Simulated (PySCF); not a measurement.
A PySCF script (with the pyscf-properties extension) for the NMR shieldings of SMILES O=C(F)c1sccc1[SiH3], C5H5FOSSi, on a GFN2-xTB geometry:

```python
import basis_set_exchange as bse
import numpy as np
from pyscf import gto, dft
from pyscf.prop import nmr

atoms = """
O    -2.390628    0.968639    0.106975
C    -1.379437    1.514807    0.431850
F    -1.437070    2.787221    0.919714
C    -0.060294    0.976576    0.370426
S     1.375479    1.822556    0.861490
C     2.318821    0.461786    0.437408
C     1.574923   -0.574396   -0.048211
C     0.197732   -0.296872   -0.094922
Si   -1.190386   -1.432659   -0.691332
H     3.383099    0.499149    0.571731
H     2.000589   -1.509909   -0.363991
H    -1.824732   -0.834083   -1.858352
H    -2.079522   -1.722144    0.426015
H    -0.489251   -2.661143   -1.090967
"""
names = dict.fromkeys(["O", "C", "F", "S", "Si", "H"], "pcSseg-1")
basis = {el: gto.basis.parse(bse.get_basis(n, elements=[el], fmt="nwchem")) for el, n in names.items()}
mol = gto.M(atom=atoms, basis=basis, charge=0, verbose=0)
mf = dft.RKS(mol, xc="PBE0")
mf.grids.level = 2
mf.grids.alignment = dft.numint.BLKSIZE   # the property module wants whole blocks of grid points
mf.conv_tol = 1e-9
mf.kernel()

calc = nmr.RKS(mf)   # GIAO
C = mf.mo_coeff
Co = C[:, mf.mo_occ > 0]
resp = mf.gen_response(singlet=True, hermi=2)
def vind(x):   # induced exchange potential for any number of trial vectors
    d = np.einsum("pi,xij,qj->xpq", C, 2 * x.reshape(-1, C.shape[1], Co.shape[1]), Co, optimize=True)
    return np.einsum("xpq,pi,qj->xij", resp(d - d.transpose(0, 2, 1)), C, Co, optimize=True).ravel()
mo1, _ = nmr.rhf.solve_mo1(calc, with_cphf=vind)
sigma = calc.kernel(mo1)
for i, s in enumerate(sigma):   # ppm
    w = np.linalg.eigvalsh((s + s.T) / 2)
    print("%2d %-2s iso %8.1f  s11 %8.1f  s22 %8.1f  s33 %8.1f" % (i, mol.atom_pure_symbol(i), w.mean(), *w))
```

Q: Give the expected output.

A: 
```
 0 O  iso    -85.0  s11   -310.0  s22   -191.5  s33    246.7
 1 C  iso     22.5  s11    -80.0  s22     45.9  s33    101.6
 2 F  iso    148.3  s11    -56.6  s22    195.1  s33    306.5
 3 C  iso     46.3  s11    -27.2  s22     55.9  s33    110.1
 4 S  iso    231.3  s11     99.4  s22    188.6  s33    406.0
 5 C  iso     40.1  s11    -53.3  s22     34.7  s33    139.0
 6 C  iso     46.8  s11    -31.6  s22     32.2  s33    139.7
 7 C  iso     26.1  s11    -57.9  s22    -26.0  s33    162.3
 8 Si iso    427.6  s11    408.4  s22    422.3  s33    452.2
 9 H  iso     24.0  s11     21.1  s22     24.1  s33     26.7
10 H  iso     24.1  s11     20.4  s22     24.9  s33     27.0
11 H  iso     27.0  s11     23.1  s22     26.1  s33     31.8
12 H  iso     27.0  s11     23.1  s22     26.1  s33     31.8
13 H  iso     27.3  s11     22.7  s22     26.6  s33     32.5
```

These numbers come from an equivalent density-fitted implementation of the same equations, which agrees with the script to about 0.01 ppm for H and up to a few tenths of a ppm for heavy atoms, so last digits may differ.

Q: Turn these shieldings into chemical shifts. Chemical shifts δ = σref − σ; ¹⁷O (σ = 336.08 ppm) vs H2O; ¹³C (σ = 186.93 ppm), ²⁹Si (σ = 349.16 ppm), ¹H (σ = 31.72 ppm) vs TMS; ¹⁹F (σ = 170.95 ppm) vs CFCl3; ³³S (σ = 503.73 ppm) against CS2, all at this level.

A: Averaging equivalent atoms: O 0: 421.0; C 1: 164.4; C 7: 160.8; C 5: 146.8; C 3: 140.6; C 6: 140.2; F 2: 22.6; S 4: 272; Si 8: -78.5; H 9: 7.75; H 10: 7.60; H 11/12/13: 4.65 ppm. Unscaled 19F shifts against computed CFCl3 carry errors that often reach 10 to 50 ppm. Unscaled 17O shifts of doubly bonded oxygen tend to come out too high, by tens of ppm or more. Experimental scales use liquid or dissolved standards, which lie at an offset from isolated H2O (liquid H2O: subtract about 36 ppm).

Size and cost of the density-fitted run: 192 basis functions, 53 s wall time on 1 thread of an Arm Neoverse N1, shared host.
